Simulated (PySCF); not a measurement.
**Hs⁷⁰⁺: ionisation energy**

Hs⁷⁰⁺ [Kr] 4d2 (3F) → Hs⁷¹⁺ [Kr] 4d1 (2D), as a difference of total energies. Calculation: PySCF 2.14, in an even-tempered Gaussian basis (17 s from 13 bohr⁻², ratio 2.5; 14 p from 17 bohr⁻², ratio 2.5; 8 d from 17 bohr⁻², ratio 2.5; 4 f from 67 bohr⁻², ratio 2.7; 3 g from 100 bohr⁻², ratio 2.7); scalar relativity by spin-free X2C-1e. Correlated levels: outer shells: [Ar] 3d10 frozen; virtual orbitals above 40 to 60 times the deepest correlated orbital energy dropped. The calculations carry no spin-orbit coupling.

```csv
method,ionisation energy (eV)
UHF,5143.1
LDA,5144.5
PBE,5145.0
PBE0,5145.0
PW91,5145.5
r2SCAN0,5144.9
MP2 (outer shells),5142.8
```

Problem. Estimate what SCS-MP2 (outer shells) gives.

Solution. 5142.8 eV, closest to MP2 (outer shells) among the rows shown.

Problem. Estimate what r2SCAN gives.

Solution. 5144.9 eV, closest to r2SCAN0 among the rows shown.

Spin-orbit coupling is strong in these open shells (close to jj coupling). The scalar numbers leave it out and a first-order estimate fails, so it can dominate the gap to the real levels.

Breit and QED terms and the two-electron picture change are absent.

For comparison: 5220 ± 60 eV (theoretical estimate listed by NIST; NIST Atomic Spectra Database, ionization energies).
